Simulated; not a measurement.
Reactions of CH6BClSi2, SMILES `ClC1B[SiH2][SiH2]1`.

Gas-phase electronic energies from the program, PBE0-D4/def2-TZVP geometries. CCSD(T)/CBS is the MP2 limit (def2-TZVPP, def2-QZVPP) plus CCSD(T) − MP2 in def2-TZVPP, frozen cores. This one scheme is used for every species, atoms too. No spin–orbit coupling; open shells (•) take unrestricted orbitals. Spin–orbit coupling would lower the free atoms: a little for B, C, Cl, Si. Each species was taken in one conformer, which may not be the lowest.

```json
{"reaction": "`ClC1B[SiH2][SiH2]1` + H₂ → `B1C[SiH2][SiH2]1` + HCl", "MP2/CBS(def2) (kcal/mol)": "-21.1", "CCSD/CBS(def2) (kcal/mol)": "-23.1", "HF/CBS(def2) (kcal/mol)": "-25.7", "CCSD(T)/CBS(def2) (kcal/mol)": "-21.9"}
{"reaction": "`ClC1B[SiH2][SiH2]1` → `Cl[SiH]1CB[SiH2]1`", "MP2/CBS(def2) (kcal/mol)": "-40.2", "CCSD/CBS(def2) (kcal/mol)": "-40.0", "HF/CBS(def2) (kcal/mol)": "-43.1", "CCSD(T)/CBS(def2) (kcal/mol)": "-39.1"}
{"reaction": "`ClC1B[SiH2][SiH2]1` + SiH₄ → `[SiH3]C1B[SiH2][SiH2]1` + HCl", "MP2/CBS(def2) (kcal/mol)": "-22.5", "CCSD/CBS(def2) (kcal/mol)": "-21.2", "HF/CBS(def2) (kcal/mol)": "-17.7", "CCSD(T)/CBS(def2) (kcal/mol)": "-21.4"}
{"reaction": "`ClC1B[SiH2][SiH2]1` → B• + C• + Cl• + 6 H• + 2 Si•", "MP2/CBS(def2) (kcal/mol)": "857.6", "CCSD/CBS(def2) (kcal/mol)": "834.6", "HF/CBS(def2) (kcal/mol)": "631.4", "CCSD(T)/CBS(def2) (kcal/mol)": "848.3"}
{"reaction": "`ClC1B[SiH2][SiH2]1` → `ClB[SiH]1C[SiH2]1`", "MP2/CBS(def2) (kcal/mol)": "-21.7", "CCSD/CBS(def2) (kcal/mol)": "-21.6", "HF/CBS(def2) (kcal/mol)": "-23.9", "CCSD(T)/CBS(def2) (kcal/mol)": "-21.3"}
```

Largest T1 diagnostic: 0.015, for `ClB[SiH]1C[SiH2]1`.

Wall-clock times of runs on species here (2 to 14 atoms): CCSD(T)/def2-QZVPP single point (3 runs), 0.15 to 12 s each on 2 threads; PBE0-D4/def2-TZVP vibrational analysis (5 runs), 0.15 s to 3.8 min each on 2 to 4 threads; MP2/def2-QZVPP single point (5 runs), 25 to 44 s each on 2 to 4 threads; CCSD(T)/def2-TZVPP single point (8 runs), 0.1 s to 18 min each on 2 to 4 threads. They ran on Arm Neoverse V1 or Arm Neoverse V2 (where recorded). Some hosts were shared, and the program was a development build.
